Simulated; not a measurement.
Results of a calculation; reference values are marked as such.
Species: Th LII. Configuration: [Kr] 4d3 (the NIST ground configuration). Code: a radial shooting solver on a logarithmic mesh with Libxc functionals. Model: Dirac Kohn-Sham, PBE, spin-unpolarised, spherical densities, finite nucleus; open shells fill j = l - 1/2 first; Fermi nuclear charge, rms radius 5.7848 fm.

Radial electron density D(r) = 4 pi r^2 rho(r):

r (bohr),D(r) (e/bohr)
0.001731,41.09
0.002236,55.25
0.002865,71.74
0.003701,90.84
0.004743,109.6
0.006127,126.3
0.007914,136.4
0.01014,137.5
0.0131,130.6
0.01679,122.7
0.02169,124.6
0.02801,142.5
0.0359,165.3
0.04637,170.7
0.05942,150.2
0.07676,132.3
0.09915,146.3
0.1271,155.6
0.1641,113.6
0.2103,65.55
0.2717,56.27
0.3482,44.96
0.4497,16.55
0.5809,2.234
0.7444,0.1011
0.9616,0.0009458

D(r) has 3 maxima, at r = 0.00921, 0.0428, 0.119 bohr, and minima at 0.0186, 0.0780 bohr, inside which lie 2.06, 10.96 electrons.

Timing: the calculation behind this took 0.09 s of wall time on one thread (processor not recorded).
